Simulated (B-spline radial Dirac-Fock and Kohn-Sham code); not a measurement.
The L2-M45M45 Auger spectrum of U²⁺

System: U²⁺, [Rn] 5f4.

Level of theory: multi-electron Dirac-Fock with separately optimised hole states, Breit and Lamb-shift corrections added in first order; an atomic code on a B-spline grid. The two-hole levels come from diagonalising the Coulomb interaction among the jj configurations; intensities are independent-particle Coulomb rates. Kinetic energies are from the vacuum level. No correlation. Open outer shells are spectators and are not coupled to the holes.

```
kinetic energy (eV)  J  leading jj holes (weight)  leading LS term (weight)  intensity (%)
            13347.0  0                M4M4 (1.00)                ³P0 (0.55)            1.9
            13377.5  2                M4M4 (1.00)                ³F2 (0.64)           17.5
            13542.3  4                M4M5 (1.00)                ¹G4 (0.84)           67.6
            13543.4  1                M4M5 (1.00)                ³P1 (1.00)            1.0
            13549.2  2                M4M5 (1.00)                ³P2 (0.51)            1.3
            13561.6  3                M4M5 (1.00)                ³F3 (1.00)            8.3
            13698.5  0                M5M5 (1.00)                ¹S0 (0.55)            0.2
            13724.3  2                M5M5 (1.00)                ¹D2 (0.49)            1.6
            13735.2  4                M5M5 (1.00)                ³F4 (0.84)            0.6
```

The strongest line, by its leading LS label ¹G4, lies at 13542.3 eV. The mean weight of the leading component is 1.00 in jj and 0.71 in LS coupling, so jj labels describe these levels better.

Values without a named source are computed, but for edge energies of neutral atoms, which are taken from tables.
